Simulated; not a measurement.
Q: These are the eigenvalues of the occupied orbitals of an atom or ion with whole-number occupations (eV). Method: scalar-relativistic Kohn-Sham, PBE, spin-polarised, spherical densities, point nucleus; computed with a radial shooting solver on a logarithmic mesh with Libxc functionals.

1s down: -158472.5
1s up: -158472.5
2s up: -31267.72
2s down: -31267.67
2p up: -24565.90
2p down: -24565.85
3s up: -8309.904
3s down: -8308.826
3p up: -6502.202
3p down: -6501.023
3d up: -5248.319
3d down: -5247.376
4s up: -2379.708
4s down: -2379.025
4p up: -1793.472
4p down: -1792.919
4d up: -1315.529
4d down: -1314.896
4f up: -845.4598
4f down: -844.4330
5s up: -683.1001
5s down: -680.0389
5p up: -492.0282
5p down: -488.2243
5d up: -322.8540
5d down: -318.7011
6s up: -215.4603
6s down: -212.4570
5f up: -164.1331
6p up: -160.9677
5f down: -160.1355
6p down: -158.9068

Which element is it, and in what charge state? The configuration may be excited. Open shells, if any, are filled with parallel spins first.

A: Z = 104, rutherfordium, charge +9: Rf9+ in [Rn] 5f9. The list shows which subshells hold electrons but not how many an open one holds; the 1s level, -5823.8 hartree, gives Z - s = 107.9 by -(Z - s)^2/2, which with screening and relativity narrows Z to a few neighbours, and the depths of the outer levels then fix element, charge and occupations together.

Time and hardware: the calculation behind this took 0.62 s (wall time) on one thread (processor not recorded).
